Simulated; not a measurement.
Results at the PBE0-D4/def2-TZVP geometry: HOMO–LUMO gap (PBE/def2-TZVPP) 3.58 eV; LUMO energy (B3LYP/def2-TZVPP) -1.49 eV; size of the dipole moment (PBE/def2-TZVPP) 0.36 D.

(1) Which molecule gave them?
A. `BBC[SiH3]`
B. `C1S[SiH2][Se]1`
C. `BCC(N)(F)F`
D. `B[O][Al]([OH])[F]`

Results:

(1) B. The others give `B[O][Al]([OH])[F]`: 4.90, -1.23, 1.71; `BBC[SiH3]`: 4.13, -1.85, 0.97; `BCC(N)(F)F`: 3.75, -1.81, 3.37.

B3LYP here is the variant with VWN-RPA as its local correlation; programs differ in this.

Wall times of runs on species here: PBE0-D4/def2-TZVP vibrational analysis (3 runs), 93 s to 3.5 min each. They ran on 2 to 4 threads of Arm Neoverse V1 (where recorded). Some shared hosts; development build.
